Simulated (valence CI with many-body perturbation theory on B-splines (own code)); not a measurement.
Results of a calculation; reference values are marked as such.
**Og CXIII: what the settings do**

Level of theory: configuration interaction combined with many-body perturbation theory (CI+MBPT): four valence electrons over a frozen Dirac-Fock core [He], a basis of 6 s, 6 p, 5 d, 3 f, 1 g functions for each j, with the one-electron correlation potential Σ1, the two-electron term Σ2, the three-electron term Σ3, Breit, model QED; selected CI, second order for the rest, scaled by the run's own slope (own B-spline code, finite nucleus).

The last digits are not significant, and no measured levels were compared; by estimate large intervals hold to a few tenths of a per cent, small ones and those within an open d or f shell to about a per cent. The start configuration was taken from a lighter ion of the sequence.

The reference run has the lowest level (2s^2 2p1/2^2) J=0 and an ionisation energy of 61402.3 eV. Its largest variational space holds 7393 state functions.

Levels are named by their leading jj configuration (3d3/2^4 stands for four electrons in 3d with j = 3/2), which in mixed levels can hold well under half, so a name can repeat and another be missing. Letters in brackets count levels of one name in rising energy.

Changed runs:
A. scale of Σ1 1 → 0; scale of Σ2 1 → 0; three-electron term on → off
B. orbitals per symmetry with explicit Σ2 and valence Breit (the others get mean screening factors) 5 → 2; box radius (bohr) 0.51653 → 0.8
C. hole-hole ladder in Σ2 on → off
D. scale of Σ2 1 → 3 (bad on purpose)

Excitation energies of the reference run in × 10³ cm⁻¹, and shifts in cm⁻¹:

```
                     Level  Reference       A       B        C       D
    (2s^2 2p1/2 2p3/2) J=1     123027   -9863  -12463      -56   +5065
    (2s^2 2p1/2 2p3/2) J=2     123065   -9851  -13989      -56   +5626
    (2s 2p1/2^2 2p3/2) J=2     126529  +10930   -9430     -764  -12682
    (2s 2p1/2^2 2p3/2) J=1     128013  +14352   -6518     -764  -16302
        (2s^2 2p3/2^2) J=2     247602  -18518  -18197     -120   +5010
        (2s^2 2p3/2^2) J=0     248671  -18506  -14816      -70   +5780
(2s 2p1/2 2p3/2^2) J=2 [a]     249610   -4469  -17473     -829   -2041
    (2s 2p1/2 2p3/2^2) J=3     249829   -3218  -22051     -829   -3746
    (2s 2p1/2 2p3/2^2) J=0     251349   -4035  -11596     -778   -1502
(2s 2p1/2 2p3/2^2) J=2 [b]     251581    -329  -17511     -829   -7151
(2s 2p1/2 2p3/2^2) J=1 [a]     251623   -1578  -16081     -786   -5774
(2s 2p1/2 2p3/2^2) J=1 [b]     251642    +277  -17128     -821   -8400
    Ionisation energy (eV)    61402.3    -1.4    -2.2  -0.0062    +0.9
```

Cost: 5 timed runs behind this took 4.2 to 5.1 s of wall time each (median 4.9 s), on one thread of Arm Neoverse V2. The hosts were shared, so the times are rough.
